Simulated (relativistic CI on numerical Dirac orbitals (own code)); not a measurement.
# Inner-shell lines of Sr7+

Method of calculation: Dirac-Coulomb-Breit CI, orbitals from a KLI potential per configuration, model QED, valence Slater integrals scaled by 0.9 (own radial code, finite nucleus).

Configuration list (outside the closed core 1s2 2s2 3s2 3p6 3d10): 2p6 4s2 4p, 2p5 4s2 4p 4d, 2p5 4s2 4p 5s, 2p5 4s2 4p 5d, 2p6 4s 4p2, 2p5 4s 4p2 5s. Levels of other configurations are missing.

The table holds the strongest lines. The upper levels have an inner-shell vacancy. Auger decay, open to those above the ionisation limit, is not computed, and radiative decays to configurations outside the model are missing too. Absolute energies can be off by a few tenths of a per cent, so close lines can change order. LS names give the leading component, which can be well under half, for lower levels too. Brackets number the levels in order of energy.

| E (eV) | Upper | Lower | A (s⁻¹) | gA (s⁻¹) |
| --- | --- | --- | --- | --- |
| 1972.31 | 2p5 4s2 4p 4d 2D_3/2 [18] | 2p6 4s2 4p 2P°_1/2 [1] | 1.61e+12 | 6.43e+12 |
| 1972.76 | 2p5 4s2 4p 4d 2D_5/2 [26] | 2p6 4s2 4p 2P°_3/2 [2] | 3.77e+12 | 2.26e+13 |
| 1973.21 | 2p5 4s2 4p 4d 2P_1/2 [23] | 2p6 4s2 4p 2P°_1/2 [1] | 2.03e+12 | 4.07e+12 |
| 1973.51 | 2p5 4s2 4p 4d 2D_3/2 [25] | 2p6 4s2 4p 2P°_1/2 [1] | 3.64e+12 | 1.46e+13 |
| 1973.77 | 2p5 4s2 4p 4d 2D_5/2 [33] | 2p6 4s2 4p 2P°_3/2 [2] | 2.44e+12 | 1.46e+13 |
| 1974.52 | 2p5 4s2 4p 4d 4D_5/2 [40] | 2p6 4s2 4p 2P°_3/2 [2] | 7.04e+11 | 4.22e+12 |
| 1975.21 | 2p5 4s2 4p 4d 4P_3/2 [42] | 2p6 4s2 4p 2P°_3/2 [2] | 2.42e+12 | 9.69e+12 |
| 1975.24 | 2p5 4s2 4p 4d 4P_1/2 [43] | 2p6 4s2 4p 2P°_3/2 [2] | 3.87e+12 | 7.74e+12 |
| 1975.56 | 2p5 4s2 4p 4d 2P_1/2 [34] | 2p6 4s2 4p 2P°_1/2 [1] | 6.50e+12 | 1.30e+13 |
| 1975.90 | 2p5 4s2 4p 4d 2D_3/2 [45] | 2p6 4s2 4p 2P°_3/2 [2] | 3.53e+12 | 1.41e+13 |
| 1978.54 | 2p5 4s2 4p 4d 2S_1/2 [46] | 2p6 4s2 4p 2P°_3/2 [2] | 3.65e+12 | 7.31e+12 |
| 1979.58 | 2p5 4s2 4p 4d 2F_5/2 [52] | 2p6 4s2 4p 2P°_3/2 [2] | 1.33e+12 | 7.97e+12 |
| 1981.15 | 2p5 4s2 4p 4d 2D_3/2 [51] | 2p6 4s2 4p 2P°_1/2 [1] | 1.63e+12 | 6.52e+12 |
| 2014.06 | 2p5 4s2 4p 5d 2P_1/2 [96] | 2p6 4s2 4p 2P°_1/2 [1] | 3.24e+12 | 6.48e+12 |
| 2014.11 | 2p5 4s2 4p 5d 2D_3/2 [97] | 2p6 4s2 4p 2P°_1/2 [1] | 3.24e+12 | 1.30e+13 |
| 2014.15 | 2p5 4s2 4p 5d 2D_5/2 [112] | 2p6 4s2 4p 2P°_3/2 [2] | 6.68e+11 | 4.01e+12 |
| 2014.22 | 2p5 4s2 4p 5d 2D_3/2 [113] | 2p6 4s2 4p 2P°_3/2 [2] | 7.80e+11 | 3.12e+12 |
| 2014.40 | 2p5 4s2 4p 5d 2D_5/2 [117] | 2p6 4s2 4p 2P°_3/2 [2] | 1.46e+12 | 8.74e+12 |
| 2014.41 | 2p5 4s2 4p 5d 2P_3/2 [118] | 2p6 4s2 4p 2P°_3/2 [2] | 2.47e+12 | 9.88e+12 |
| 2014.85 | 2p5 4s2 4p 5d 2S_1/2 [123] | 2p6 4s2 4p 2P°_3/2 [2] | 2.44e+12 | 4.87e+12 |
| 2015.01 | 2p5 4s2 4p 5d 2D_5/2 [128] | 2p6 4s2 4p 2P°_3/2 [2] | 6.97e+11 | 4.18e+12 |
| 2038.01 | 2p5 4s2 4p 4d 4F_5/2 [157] | 2p6 4s2 4p 2P°_3/2 [2] | 9.75e+11 | 5.85e+12 |
| 2039.10 | 2p5 4s2 4p 4d 2F_5/2 [162] | 2p6 4s2 4p 2P°_3/2 [2] | 1.24e+12 | 7.43e+12 |
| 2039.78 | 2p5 4s2 4p 4d 2D_3/2 [158] | 2p6 4s2 4p 2P°_1/2 [1] | 4.03e+12 | 1.61e+13 |
| 2040.28 | 2p5 4s2 4p 4d 2P_3/2 [160] | 2p6 4s2 4p 2P°_1/2 [1] | 7.76e+11 | 3.10e+12 |
| 2042.21 | 2p5 4s2 4p 4d 4P_5/2 [171] | 2p6 4s2 4p 2P°_3/2 [2] | 6.79e+11 | 4.07e+12 |
| 2042.26 | 2p5 4s2 4p 4d 4P_1/2 [172] | 2p6 4s2 4p 2P°_3/2 [2] | 4.55e+12 | 9.09e+12 |
| 2042.36 | 2p5 4s2 4p 4d 2P_3/2 [173] | 2p6 4s2 4p 2P°_3/2 [2] | 3.69e+12 | 1.48e+13 |
| 2042.59 | 2p5 4s2 4p 4d 4D_1/2 [164] | 2p6 4s2 4p 2P°_1/2 [1] | 3.61e+12 | 7.22e+12 |
| 2046.74 | 2p5 4s2 4p 4d 2D_5/2 [177] | 2p6 4s2 4p 2P°_3/2 [2] | 1.79e+12 | 1.08e+13 |
| 2080.99 | 2p5 4s2 4p 5d 4F_3/2 [199] | 2p6 4s2 4p 2P°_1/2 [1] | 1.15e+12 | 4.61e+12 |
| 2081.28 | 2p5 4s2 4p 5d 2P_1/2 [201] | 2p6 4s2 4p 2P°_1/2 [1] | 1.84e+12 | 3.68e+12 |
| 2081.59 | 2p5 4s2 4p 5d 4D_3/2 [213] | 2p6 4s2 4p 2P°_3/2 [2] | 1.05e+12 | 4.19e+12 |
| 2081.78 | 2p5 4s2 4p 5d 4P_1/2 [214] | 2p6 4s2 4p 2P°_3/2 [2] | 1.67e+12 | 3.35e+12 |
| 2082.09 | 2p5 4s2 4p 5d 2D_5/2 [218] | 2p6 4s2 4p 2P°_3/2 [2] | 1.04e+12 | 6.25e+12 |

Cost: the run behind this took 0.7 s on one thread (processor not recorded).
